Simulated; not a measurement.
The gradient vanishes at this geometry of [SiH3]− (point group D3h).

```xyz
4

Si     0.0000     0.0000     0.0000
H      1.4922     0.0000     0.0000
H     -0.7461     1.2923     0.0000
H     -0.7461    -1.2923     0.0000
```
Charge -1, spin multiplicity 1.

Minimum or saddle, according to PBE-D3(BJ)/def2-TZVPD, restricted as run?

First-order saddle, 948i cm⁻¹. Modes (cm⁻¹): 948i, 845, 845, 2151, 2171, 2171. The lowest imaginary mode moves mainly H2, H3, H4. Stepping along it and relaxing lowers the energy by 1.24 eV: the bonds are kept, in a shape that is pyramidal, angles summing to 280° (that point against this one: H–Si 1.56 against 1.49 Å; sorted bond angles differing by up to 27°), and the point group is then C3v (minimum). The finite-difference Hessian keeps the D3 coordination weights fixed.
